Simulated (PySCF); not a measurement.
PySCF was given this input:
```python
from pyscf import gto, scf, dft

mol = gto.Mole()
mol.atom = '''
    C    -2.774855   -0.313972   -0.097954
    C    -1.297923   -0.138731   -0.036229
    C    -0.455407   -1.262716    0.023569
    C     0.900400   -1.132818    0.065969
    C     1.538052    0.171230    0.051171
    O     2.766987    0.306144    0.089950
    C     0.635463    1.305806   -0.013121
    C    -0.717776    1.139315   -0.054411
    H    -3.103074   -1.072292    0.611357
    H    -3.064676   -0.655148   -1.093716
    H    -3.293680    0.619017    0.106761
    H    -0.905899   -2.246078    0.036471
    H     1.547925   -1.995488    0.113001
    H     1.082270    2.288580   -0.025852
    H    -1.366485    2.003572   -0.101598
'''
mol.basis = 'sto-3g'
mol.charge = 0
mol.spin = 1
mol.verbose = 5
mol.build()

mf = dft.UKS(mol)
mf.xc = 'blyp'
mf.kernel()
```

**Question.** What <S^2> does BLYP/STO-3G in PySCF give?

**Answer.** 0.769

**Question.** What is the computed number of basis functions (BLYP/STO-3G)?

**Answer.** 47

**Question.** Estimate the nuclear repulsion energy that BLYP/STO-3G returns for this input.

**Answer.** 332.8399 Eh

**Question.** Give the dipole moment at the level BLYP/STO-3G.

**Answer.** 2.52 D

**Question.** Predict the Mulliken (on the basis functions themselves) charges in atom order from BLYP/STO-3G.

**Answer.** C1 -0.24, C2 0.02, C3 -0.09, C4 -0.08, C5 0.11, O6 -0.17, C7 -0.08, C8 -0.09, H9 0.09, H10 0.09, H11 0.09, H12 0.08, H13 0.09, H14 0.09, H15 0.08

These values belong to the state on which the SCF converged, which isn't shown to be the lowest.
